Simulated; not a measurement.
Species: CN2 (charge 0, triplet). SMILES: [N][C][N]
Structure (B3LYP-D3(BJ)/def2-TZVP minimum search):
```
C
N 1 1.2242
N 1 1.2242 2 180.00
```
Charge 0, spin multiplicity 3.

Wanted: vertical ionisation energy (to the doublet state of charge +1; each state is the SCF solution reached for its spin; the UHF <S^2> is 1.60 for the doublet (pure: 0.75) and 2.40 for the triplet (pure: 2.00); for the doublet T1 is 0.084), in eV. Frozen core in correlated methods unless marked; unrestricted references for open shells; no spin-orbit coupling. No relativistic terms. 

```tsv
level	program	vertical ionisation energy (eV)
SVWN5/def2-TZVPD	unnamed code	…
PBE/def2-TZVPD	unnamed code	12.60
r2SCAN/def2-TZVPD	unnamed code	12.90
B3LYP/def2-TZVPD	unnamed code	12.83
PBE0/def2-TZVPD	unnamed code	12.93
BHLYP/def2-TZVPD	unnamed code	…
CAM-B3LYP/def2-TZVPD	unnamed code	13.01
wB97M-V/def2-TZVPD	unnamed code	12.77
wB97X-V/def2-TZVPD	unnamed code	…
CCSD/aug-cc-pVDZ	unnamed code	12.69
CCSD/aug-cc-pVTZ	unnamed code	12.85
CCSD(T)/aug-cc-pVDZ	unnamed code	…
CCSD(T)/aug-cc-pVTZ	unnamed code	12.70
```

Q: What belongs in the gaps?

A: 
- SVWN5/def2-TZVPD, vertical ionisation energy (eV): 12.80
- BHLYP/def2-TZVPD, vertical ionisation energy (eV): 13.00
- wB97X-V/def2-TZVPD, vertical ionisation energy (eV): 12.87
- CCSD(T)/aug-cc-pVDZ, vertical ionisation energy (eV): 12.54
